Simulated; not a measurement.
The same molecule with X = Ti, Zr, Hf. PBE0-D4/def2-TZVP geometries, multiplicity 1. Each molecule was computed in one conformer, which needn't be the lowest.

Elements past krypton have def2 core potentials. Scalar relativity is left out up to krypton.

```json
{"X": "Ti", "molecule": "`CC(C)[NH][Ti]([Cl])([Cl])[Cl]`", "mean X–Cl bond length / Å": "2.194", "mean X–N bond length / Å": "1.831", "zero-point energy (PBE0-D4/def2-TZVP) / kJ/mol": "300.6", "HOMO energy (ωB97M-V/def2-TZVPP) / eV": "-10.09", "HOMO–LUMO gap (PBE/def2-TZVPP) / eV": "2.66"}
{"X": "Zr", "molecule": "`CC(C)[NH][Zr]([Cl])([Cl])[Cl]`", "mean X–Cl bond length / Å": "2.346", "mean X–N bond length / Å": "1.986", "zero-point energy (PBE0-D4/def2-TZVP) / kJ/mol": "298.4", "HOMO energy (ωB97M-V/def2-TZVPP) / eV": "-9.95", "HOMO–LUMO gap (PBE/def2-TZVPP) / eV": "3.54"}
```

Problem. Give the row for X = Hf, `CC(C)[NH][Hf]([Cl])([Cl])[Cl]`. (An estimate is asked.)

Solution. The calculation gave: 
```csv
X,molecule,mean X–Cl bond length / Å,mean X–N bond length / Å,zero-point energy (PBE0-D4/def2-TZVP) / kJ/mol,HOMO energy (ωB97M-V/def2-TZVPP) / eV,HOMO–LUMO gap (PBE/def2-TZVPP) / eV
Hf,`CC(C)[NH][Hf]([Cl])([Cl])[Cl]`,2.345,1.992,297.9,-9.86,3.92
```

From Ti to Hf the mean X–Cl bond length isn't monotonic: highest at Zr, lowest at Ti; the mean X–N bond length rises at each step, by 0.161 Å in all; the zero-point energy (PBE0-D4/def2-TZVP) falls at each step, by 2.7 kJ/mol in all; the HOMO energy (ωB97M-V/def2-TZVPP) rises at each step, by 0.23 eV in all; the HOMO–LUMO gap (PBE/def2-TZVPP) rises at each step, by 1.26 eV in all.

Positive LUMOs are unbound, so they and the gaps depend on the basis.

Wall times of runs on species here (16 atoms): PBE0-D4/def2-TZVPP single point (3 runs), 2.8 to 12 s each; B97M-V/def2-TZVPP single point (3 runs), 7 to 16 s each; wB97M-V/def2-TZVPP single point (3 runs), 8 to 22 s each; PBE0-D4/def2-TZVP relaxation (3 runs), 56 to 73 s each; PBE0-D4/def2-TZVP vibrational analysis (3 runs), 3.8 to 4.6 min each. They ran on one NVIDIA H100 GPU, with 4 to 5 threads of AMD EPYC 7R13. The hosts and some GPUs were shared with other jobs. The program was a development build.
